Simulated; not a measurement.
A nudged elastic band was laid between two geometries of C2H5BS2 (10 atoms, charge 0, multiplicity 1).

Level of theory: UKS PBE0/def2-SVP.

* movable images: 9
* climbing image: yes
* spring: 5.0 eV/Å²
* optimiser: quadratic models (default)
* start path: through a guess of the saddle point
* force threshold: 0.05 eV/Å
* iteration limit: 45
* end points: relaxed

First end point:

```xyz
10
Properties=species:S:1:pos:R:3
S 0.612 0.607 2.074
C 0.871 0.497 0.274
C 0.108 -0.656 -0.330
B -1.273 -0.513 -0.994
S -0.039 -0.693 -2.214
H -0.710 0.884 2.024
H 0.612 1.451 -0.209
H 1.959 0.360 0.162
H 0.395 -1.631 0.085
H -2.452 -0.356 -0.869
```

Last end point:

```xyz
10
Properties=species:S:1:pos:R:3
S 0.317 1.008 2.205
C 0.888 0.495 0.554
C -0.172 -0.182 -0.214
B -1.388 -0.758 -0.545
S -0.044 -0.620 -1.989
H -0.646 1.848 1.766
H 1.299 1.362 0.010
H 1.739 -0.180 0.756
H 0.591 -1.840 -1.995
H -2.500 -1.182 -0.545
```

(1) What changes between the two ends?

(2) What energy profile does the band end with?

(3) What is the geometry of the highest image?

## Answers

(1) Bonds broken: C3–H9. Bonds formed: S5–H9.

(2) It converged. The highest image is number 5 of 0 to 10, 264.4 kJ/mol above the first end and 124.0 kJ/mol above the last; the last end lies 140.3 kJ/mol above the first. The profile has 2 maxima (images 5, 9) with wells between them (image 7): this band takes more than one step, which may be the mechanism or a detour left from its start path. A vibrational analysis at the climbing image gives one clearly imaginary mode, 1009i cm⁻¹: a first-order saddle point. The orbitals stay closed-shell, which can raise the energy where a bond breaks towards radicals; this wasn't checked here.

```
image  path coordinate (Å)  energy (kJ/mol)  C3–H9 (Å)  S5–H9 (Å)
    0                 0.00              0.0       1.10       2.52
    1                 0.48              1.5       1.10       2.52
    2                 0.95              7.3       1.10       2.48
    3                 1.43             49.5       1.08       2.28
    4                 1.90            154.5       1.15       1.91
    5                 2.38            264.4       1.57       1.46
    6                 3.15            193.4       2.30       1.36
    7                 3.93            161.1       2.69       1.35
    8                 4.70            178.2       2.83       1.35
    9                 5.47            187.7       2.62       1.35
   10                 6.25            140.3       2.55       1.38
```

(3) 
```xyz
10
Properties=species:S:1:pos:R:3
S 0.256 0.735 2.092
C 0.944 0.490 0.416
C 0.083 -0.646 0.028
B -1.200 -0.631 -0.702
S -0.304 -1.145 -2.211
H -0.890 1.331 1.698
H 0.886 1.419 -0.175
H 2.000 0.231 0.585
H 0.662 -1.491 -1.168
H -2.354 -0.344 -0.559
```

The run took 32 min on 2 threads of Arm Neoverse N1, on a shared host, peak memory 0.39 GiB.
